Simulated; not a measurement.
All-electron atom: At XXX in [Kr] 4d10 4f10. All-electron calculation, non-relativistic Kohn-Sham, LB94 model potential, spin-polarised, spherical densities, point nucleus; open shells are filled with parallel spins first (spin-orbit coupling, left out, can overturn this in heavy ions); relativity is left out, which matters for an element this heavy. Program: a radial shooting solver on a logarithmic mesh with Libxc functionals.

Normalised radial functions P(r) = r R(r), r in bohr:

```
   r/bohr * 4d up, o 4f down, + 5s up (the largest magnitude, 1.75, reaches the edge; | marks zero, & curves that meet)
 0.001142                             &+
  0.00169                             & +
 0.002501                             & +
 0.003701                             &  +
 0.005477                             &   +
 0.008106                             &   +
    0.012                             &   +
  0.01775                             o*+
  0.02628                           + o *
  0.03889                       +     o     *
  0.05755                      +      |o         *
  0.08517                             +   o           *
    0.126                             |         &    *
   0.1865                            *|    +             o
   0.2761       *         +           |                         o
   0.4086  *                   +      |                       o
   0.6046               *             |            o    +
   0.8948                          *  |  o              +
    1.324                             &   +
     1.96                             &
```

4d up: eigenvalue -1352.7 eV, 1 radial node at r = 0.183 bohr, <r> = 0.391 bohr, 90 % of the charge inside 0.574 bohr. 4f down: eigenvalue -1072.1 eV, 0 radial nodes, <r> = 0.373 bohr, 90 % of the charge inside 0.571 bohr. 5s up (empty): eigenvalue -865.61 eV, 4 radial nodes at r = 0.0226, 0.0838, 0.207, 0.456 bohr, <r> = 0.728 bohr, 90 % of the charge inside 1.01 bohr.

Timing: the calculation behind this needed 0.31 s on one thread (processor not recorded).
